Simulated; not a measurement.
Reaction (redistribution): `NBO[SiH3]` + `[NH2][Zn][O]CF` → `FCOBO[SiH3]` + `[NH2][Zn][NH2]`

Calculated with an electronic-structure code (gas phase, PBE0-D4/def2-TZVP geometries, no zero-point term in ΔE). CCSD(T)/CBS is the MP2 limit (def2-TZVPP, def2-QZVPP) plus CCSD(T) − MP2 in def2-TZVPP, frozen cores. DFT in def2-TZVPP. Scalar relativity is left out up to krypton. One conformer a species, not always the lowest.

```json
{"level": "r2SCAN-D4", "ΔE (kJ/mol)": "30.3"}
{"level": "PBE-QIDH", "ΔE (kJ/mol)": "28.4"}
{"level": "r2SCANh", "ΔE (kJ/mol)": "30.7"}
{"level": "CCSD/def2-SVP", "ΔE (kJ/mol)": "48.2"}
```

**Question.** What does CCSD(T)/CBS give? (Estimate.)

**Answer.** The calculation gave: +26.6 kJ/mol. The listed levels differ from it by 3.7, 1.8, 4.1, 21.6 kJ/mol.

Largest T1 diagnostic among the species: 0.015.

From BLYP to BHLYP (50 % exact exchange), in def2-TZVPP and without D4, ΔE moves by +3.6 kJ/mol. Leaving LDA and LC-ωPBE aside and taking each functional with its dispersion term where it has one, the values, not all of them listed here, spread over 5.3 kJ/mol, from BLYP-D4 to B97M-V. LDA lies −3.9 kJ/mol from PBE without D4. At CCSD(T), def2-SVP lies +21.4 kJ/mol from the extrapolated value and def2-TZVPP −0.0 kJ/mol.

Wall times of runs on species here (7 to 12 atoms): BLYP-D4/def2-TZVPP single point (4 runs), 1.1 to 2.6 s each on 2 to 4 threads; CCSD(T)/def2-TZVPP single point (2 runs), 4.6 s to 5.8 min each on 2 to 4 threads, plus one NVIDIA H100 GPU for one of the runs. They ran on AMD EPYC 7R13 or Arm Neoverse V1 (where recorded). Some hosts and some GPUs were shared, and the program was a development build.
